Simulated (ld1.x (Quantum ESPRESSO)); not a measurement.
Building the ultrasoft potential for zinc (Zn) (LDA (PZ), scalar-relativistic).

- Element: Zn (Z = 30)
- Generator: ld1.x (Quantum ESPRESSO) 7.5
- Type: ultrasoft
- Functional: LDA (PZ)
- Relativity: scalar-relativistic
- Frozen core: [Ar]
- Valence charge: 12
- Reference configuration: 3d10 4s1.5 4p0 (charge +0.5)
- Partial waves: 4s (bound): rcut 1.25, rcutus 1.65 bohr; 4s channel at 2.95 Ry: rcut 1.25, rcutus 1.65 bohr; 4p (bound, empty): rcut 2.45, rcutus 2.75 bohr; 4p channel at 0.45 Ry: rcut 2.45, rcutus 2.75 bohr; 3d (bound): rcut 0.95, rcutus 1.05 bohr; 3d channel at -0.7 Ry: rcut 0.95, rcutus 1.05 bohr
- Local potential: all-electron potential smoothed inside 1.65 bohr (lloc = -1)
- Core correction: a·sin(br)/r model core inside 0.85 bohr
- Augmentation charge: built from norm-conserving waves at rcut, not smoothed further

All-electron outer shells of the reference configuration (LDA (PZ), scalar-relativistic, ld1.x):

```tsv
shell	level (eV)	outermost node (bohr)	outermost maximum (bohr)
3p	-87.93	0.25	0.59
3d	-15.06	–	0.56
4s	-10.14	0.85	2.04
4p	-4.42	0.92	2.71
```

(1) Estimate the cutoffs (Ry, on a coarse ladder) from which the occupation-weighted sum of valence levels, in a spherical-Bessel basis at the reference potential, stays within 10 and 1 mRy of its value at 400 Ry.

(2) What does a ghost test show?

(3) Is the overlap operator S = 1 + Σ q|β⟩⟨β| positive definite (Bessel basis up to 400 Ry)?

(4) Which valence shell sets the plane-wave cutoff?

Answers

(1) 140 Ry and 230 Ry.

(2) No extra level below or beside the all-electron valence levels (s, p, d, f tested).

(3) Yes: its lowest eigenvalue is 0.63 (p channel).

(4) 3d: its level needs 140 Ry to come within 1 mRy, against 15 Ry for 4s.

Its largest configuration-test error is -8.8 meV (3d10 4s0 4p0). Test run stopped at test 4 of 9 (negative rho), 1 before it not solved. Not counted: 3d10 4s2 4p0 (solver errors, printed error -1718 eV).

The calculation behind this took 1.4 s of wall time on one thread (processor not recorded).
